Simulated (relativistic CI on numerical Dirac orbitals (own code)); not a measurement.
## Cm6+ (5f4) in a crystal field

Calculated by Dirac-Coulomb-Breit CI, separate exchange-only KLI orbitals for each configuration, model QED (radiative potential, 1s self-energy scaled to tabulated hydrogen-like ionisation energies), valence Slater integrals scaled by 0.7, one configuration in a parametric crystal field (own radial code).

Field parameters in Wybourne normalisation. The field is a parameter set, without covalency.

S and J are read from ⟨S²⟩ = S(S + 1) and ⟨J²⟩ = J(J + 1) of each level; they are not fictitious spins.

D3h, B20 = 600, B40 = -3060, B60 = -4720, B66 = 870 cm⁻¹, the lowest 16 levels:

| E (cm⁻¹) | Degeneracy | S | J |
| --- | --- | --- | --- |
| 0.0 | 2 | 1.75 | 4.01 |
| 54.8 | 2 | 1.74 | 4.01 |
| 118 | 2 | 1.75 | 4.02 |
| 265 | 1 | 1.72 | 4.00 |
| 685 | 1 | 1.75 | 4.02 |
| 909 | 1 | 1.74 | 4.01 |
| 7442 | 1 | 1.89 | 4.99 |
| 7605 | 2 | 1.88 | 4.98 |
| 7721 | 2 | 1.88 | 5.02 |
| 7762 | 2 | 1.88 | 4.96 |
| 7786 | 2 | 1.88 | 4.97 |
| 8045 | 1 | 1.88 | 4.99 |
| 8055 | 1 | 1.89 | 5.00 |
| 10687 | 2 | 1.39 | 2.22 |
| 11042 | 2 | 1.41 | 2.25 |
| 11434 | 1 | 1.41 | 2.36 |

D4h, B20 = -3050, B40 = -8220, B44 = 6450, B60 = -2450, B64 = 2370 cm⁻¹, the lowest 16 levels:

```csv
E (cm⁻¹),Degeneracy,Irrep,S,J
0.0,1,A1,1.72,4.00
486,1,A2,1.73,4.02
1220,2,E,1.73,4.00
1368,1,B2,1.74,3.99
1902,1,A1,1.72,4.00
2452,1,B1,1.78,4.01
2593,2,E,1.76,4.01
8150,2,E,1.86,4.88
8479,1,B1,1.84,4.72
8640,1,A2,1.87,4.92
8834,2,E,1.87,4.95
9058,1,A1,1.87,4.97
9350,1,A2,1.89,4.98
9633,1,B2,1.88,4.98
9635,2,E,1.89,4.98
11190,2,E,1.46,2.89
```

D3d, B20 = -5440, B40 = -7450, B43 = -7050, B60 = 3380, B63 = 3590, B66 = -2490 cm⁻¹, the lowest 16 levels:

| E (cm⁻¹) | Degeneracy | Irrep | S | J |
| --- | --- | --- | --- | --- |
| 0.0 | 2 | E | 1.70 | 4.02 |
| 36.4 | 1 | A1 | 1.73 | 4.01 |
| 1111 | 2 | E | 1.75 | 4.01 |
| 1261 | 1 | A2 | 1.77 | 4.01 |
| 2195 | 2 | E | 1.75 | 4.02 |
| 2548 | 1 | A1 | 1.76 | 4.04 |
| 7737 | 2 | E | 1.87 | 4.98 |
| 8109 | 2 | E | 1.80 | 4.63 |
| 8531 | 1 | A1 | 1.82 | 4.62 |
| 8595 | 1 | A2 | 1.87 | 4.98 |
| 8845 | 2 | E | 1.86 | 4.90 |
| 9148 | 2 | E | 1.87 | 4.96 |
| 9220 | 1 | A2 | 1.89 | 5.00 |
| 10718 | 2 | E | 1.48 | 3.11 |
| 12181 | 1 | A1 | 1.51 | 3.31 |
| 12940 | 2 | E | 1.57 | 4.28 |

The next free-ion level lies 7488 cm⁻¹ above the lowest; the field splits the ground level into components whose J stays near 4 as long as their spread is small against that gap.

Levels of this model without a field, named by their leading LS term (the scale mimics covalency, so terms lie below those of the real free ion): 5I_4 0, 5I_5 7488, 3F_2 10702, 5I_6 12888, 3G_4 15435, 5F_1 15483, 5I_7 16247, 5F_3 18111 cm⁻¹.
